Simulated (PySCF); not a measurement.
An unknown is described by computed data only.

Elements present: C, F and H. Monoisotopic mass: 148.0500 u.

- Dipole: 2.17 D [PBE0/pcSseg-1]
- NMR, other nuclei: isotropic shieldings of nuclei other than C and H, by class: 248 (3 F) ppm [GIAO PBE0/pcSseg-1]
- 13C NMR: chemical shifts (computed TMS as zero) by class: 144.2 (1 C), 142.2 (1 C), 140.3 (1 C), 133.0 (1 C), 132.5 (1 C), 132.2 (1 C), 128.7 (1 C) ppm [GIAO PBE0/pcSseg-1]
- Rotational structure: rotational constants A, B, C: 2.206, 0.963, 0.760 GHz [GFN2-xTB]
- 1H NMR: chemical shifts (computed TMS as zero) by class: 7.58 (1 H), 6.31 (1 H), 6.26 (1 H), 6.07 (1 H), 5.78 (1 H), 5.76 (1 H), 5.69 (1 H) ppm [GIAO PBE0/pcSseg-1]

Electronic properties: PySCF, gas phase, density fitting. Levels stand in brackets. One conformer (not necessarily the lowest) at the GFN2-xTB geometry, without solvent, vibrations or thermal averaging. GFN2-xTB frequencies show an imaginary mode (38i cm⁻¹), so this geometry is no minimum at that level. Each NMR value is the plain mean over a class of atoms that symmetry, rotation or inversion makes alike.

Problem. Which formula fits the mass and the elements?

Solution. C7H7F3 (calculated 148.0500). No other formula that holds each of these elements comes within 0.0003 u with a fitting electron parity and a possible valence count.

Problem. Propose a structure and show how it fits.

Solution. Numbering: `[CH2:1]=[CH:2]/[CH:3]=[CH:4]\[C:5](=[CH2:6])[C:7]([F:8])([F:9])[F:10]`. Its formula, C7H7F3, gives 3 degrees of unsaturation: 0 rings and 3 π bonds in the structure found. 7 carbons fall into 7 classes; from least to most shielded: fully substituted alkene carbon [C5] (144.2 ppm), alkene CH carbon [C2] (142.2 ppm), alkene CH carbon [C3] (140.3 ppm), CF3 carbon [C7] (133.0 ppm), terminal =CH2 carbon [C1] (132.5 ppm), terminal =CH2 carbon [C6] (132.2 ppm), alkene CH carbon [C4] (128.7 ppm). Hydrogen classes from least to most shielded: 1 H on an alkene CH carbon, C2 (7.58 ppm), 1 H on an alkene CH carbon, C3 (6.31 ppm), 1 H on a terminal =CH2 carbon, C6 (6.26 ppm), 1 H on an alkene CH carbon, C4 (6.07 ppm), 1 H on a terminal =CH2 carbon, C6 (5.78 ppm), 1 H on a terminal =CH2 carbon, C1 (5.76 ppm), 1 H on a terminal =CH2 carbon, C1 (5.69 ppm). The other shieldings belong to: 248 ppm, fluorine of a CF3 group [F8/F9/F10]. By its constants the optimised geometry is an asymmetric top. Structure: `C(=C)(C(F)(F)F)/C=C\C=C`. Computed isomers that give other values at the same levels: `FC(F)[C@@]12C=CC[C@]1(F)C2` (13C chemical shifts (computed TMS as zero) by class: 140.5 (1 C), 136.9 (1 C), 121.5 (1 C), 89.2 (1 C), 44.8 (1 C), 44.3 (1 C), 27.2 (1 C) ppm); `C#CC[C@H](C)C(F)=C(F)F` (13C chemical shifts (computed TMS as zero) by class: 167.8 (1 C), 139.1 (1 C), 86.6 (1 C), 77.4 (1 C), 38.2 (1 C), 25.1 (1 C), 19.3 (1 C) ppm); `C=C1CC[C@H]1C(F)=C(F)F` (13C chemical shifts (computed TMS as zero) by class: 166.5 (1 C), 157.0 (1 C), 138.5 (1 C), 118.1 (1 C), 41.7 (1 C), 29.7 (1 C), 20.3 (1 C) ppm). The assignments are read from this structure; whether some other isomer fits the data as well wasn't checked.

Conformer computed: `[CH2:1]=[CH:2]/[CH:3]=[CH:4]\[C:5](=[CH2:6])[C:7]([F:8])([F:9])[F:10]`: C1–C2–C3–C4 180°, C3–C4–C5–C6 179°, C4–C5–C7–F8 -60°.

Cost: 4 timed runs behind this (PBE0/pcSseg-1 NMR shielding; inputs of 17 atoms) took 30 s to 1.9 min of wall time each, on one thread of Arm Neoverse N1 (where recorded). Some hosts were shared with other jobs, which can slow a run.
